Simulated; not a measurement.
All-electron atom: Pa62+ in [Ar] 3d10 4s1 (the NIST ground configuration).

All-electron calculation, scalar-relativistic Kohn-Sham, SCAN, spin-polarised, spherical densities, finite nucleus; open shells are filled with parallel spins first (spin-orbit coupling, left out, can overturn this in heavy ions); meta-GGA in the generalised Kohn-Sham scheme; Fermi nuclear charge, rms radius 5.6995 fm. Program: a radial shooting solver on a logarithmic mesh with Libxc functionals.

Energy parts (Ry):
part                        energy
total                  -47735.6571
kinetic                 56800.6576
electron-nucleus      -111276.5482
Hartree                  7370.8571
exchange-correlation     -630.6236

Orbitals (lengths in bohr, moments of r in powers of bohr; <r^-3> diverges for s and p1/2):
| orbital | occ. | eigenvalue (Ry) | <r^4> | <1/r> | <r^-3> |
|---|---|---|---|---|---|
| 1s up | 1 | -8591.607 | 2.077e-07 | 120.2 | - |
| 1s down | 1 | -8591.415 | 2.077e-07 | 120.2 | - |
| 2s up | 1 | -1828.668 | 0.00002826 | 28.43 | - |
| 2s down | 1 | -1828.566 | 0.00002825 | 28.43 | - |
| 2p up | 3 | -1572.187 | 0.00002533 | 23.88 | 45640 |
| 2p down | 3 | -1572.066 | 0.00002533 | 23.88 | 45640 |
| 3s up | 1 | -654.9881 | 0.0009176 | 10.71 | - |
| 3s down | 1 | -654.8679 | 0.0009159 | 10.70 | - |
| 3p up | 3 | -582.2789 | 0.001050 | 9.436 | 11600 |
| 3p down | 3 | -582.1260 | 0.001047 | 9.437 | 11600 |
| 3d up | 5 | -520.9782 | 0.0007750 | 8.759 | 1310 |
| 3d down | 5 | -520.7916 | 0.0007718 | 8.761 | 1311 |
| 4s up | 1 | -326.4021 | 0.01221 | 5.297 | - |

The highest occupied level is 4s up at -4440.9 eV. Spin moment in Bohr magnetons: 1. Summed over all electrons, <r^2> = 0.5441 bohr^2, which gives a Langevin (diamagnetic) susceptibility term of -0.431 x 10^-6 cm^3/mol.

Empty levels of this run are not shown, since the potential may be unsettled where no density lies.

The run behind this took 0.34 s of wall time on one thread (processor not recorded).
